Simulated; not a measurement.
All-electron atom: At4+ in [Hg] 6p1. Method: scalar-relativistic Kohn-Sham, r2SCAN, spin-polarised, spherical densities, finite nucleus; open shells are filled with parallel spins first (spin-orbit coupling, left out, can overturn this in heavy ions); meta-GGA in the generalised Kohn-Sham scheme; Fermi nuclear charge, rms radius 5.5391 fm; computed with a radial shooting solver on a logarithmic mesh with Libxc functionals.

Unscreened Slater integrals over Kohn-Sham orbitals (hartree). They are taken over the spin-up orbitals.

F0(6p,6p): 0.41580
F2(6p,6p): 0.23023
F0(6p,6s): 0.44766
G1(6p,6s): 0.28698
F0(6p,5d): 0.50192
F2(6p,5d): 0.17296
G1(6p,5d): 0.061439
G3(6p,5d): 0.055720
F0(6p,5p): 0.51641
F2(6p,5p): 0.14157
G0(6p,5p): 0.025521
G2(6p,5p): 0.035042
F0(6s,6s): 0.49305
F0(6s,5d): 0.57812
G2(6s,5d): 0.11360
F0(6s,5p): 0.59972
G1(6s,5p): 0.050884
F0(5d,5d): 0.81175
F2(5d,5d): 0.42872
F4(5d,5d): 0.28896
F0(5d,5p): 0.89068
F2(5d,5p): 0.45883
G1(5d,5p): 0.56557
G3(5d,5p): 0.35423
F0(5p,5p): 1.0037
F2(5p,5p): 0.54271

Derived for the open shells (J is the average intra-shell exchange parameter used in DFT+U). 6p: J = F2/5 = 0.04605 hartree.

The calculation behind this took 0.29 s of wall time on one thread (processor not recorded).
